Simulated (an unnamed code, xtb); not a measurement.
# Two isomers of C2H2BF

Structure a is `FB1C=C1`, a singlet and structure b is `C=C=BF`, a singlet. Both are isolated molecules in the gas phase, relaxed with B3LYP/6-31G*.

Problem. Estimate which is lower in electronic energy at CCSD(T)/def2-TZVPP, and by roughly how much.

Solution. The CCSD(T)/def2-TZVPP calculation puts structure a lower, by 28.3 kcal/mol.

Level by level:

```tsv
level	geometry	E(b) − E(a) (kcal/mol)	departure from the last row (kcal/mol)	job, with rough time for the two
GFN2-xTB	GFN2-xTB	+8.0	−20.3	optimisation
HF/STO-3G	GFN2-xTB	+46.1	+17.8	single point, 0.16 s
r2SCAN-D4/def2-SVP	GFN2-xTB	+29.7	+1.5	single point, 1.2 s
B3LYP/6-31G*	B3LYP/6-31G*	+26.9	−1.4	optimisation, 11 s
HF/def2-TZVPP	B3LYP/6-31G*	+32.1	+3.9	part of the CCSD(T) run
MP2/def2-TZVPP	B3LYP/6-31G*	+30.6	+2.4	part of the CCSD(T) run
CCSD(T)/def2-TZVPP	B3LYP/6-31G*	+28.3		single point, 27 s
```

As drawn, b has 1 C=B in place of 2 C–B. Structure a has a 3-membered ring, b no ring.

The levels shown agree on the order. The largest departure from CCSD(T)/def2-TZVPP is that of GFN2-xTB, 20.3 kcal/mol.

With harmonic frequencies from B3LYP/6-31G* (ideal gas, rigid rotor, one conformer each, 298.15 K, 1 atm): on the last row, ΔE + ΔZPE = +27.3, ΔH = +27.9, ΔG = +27.0 kcal/mol.

The correlated steps freeze 4 core orbitals. Programs: unnamed code, xtb 6.7.1; the last row on 1 thread of Intel(R) Xeon(R) 6975P-C (Granite Rapids) on a shared host.

Wall times with 6 atoms in the input: unnamed code (10 runs), 0.08 to 23 s each. They ran on one thread of Intel Xeon 6975P-C (Granite Rapids). The times give a sense of scale. The machines were shared, and the unnamed code was a development build.
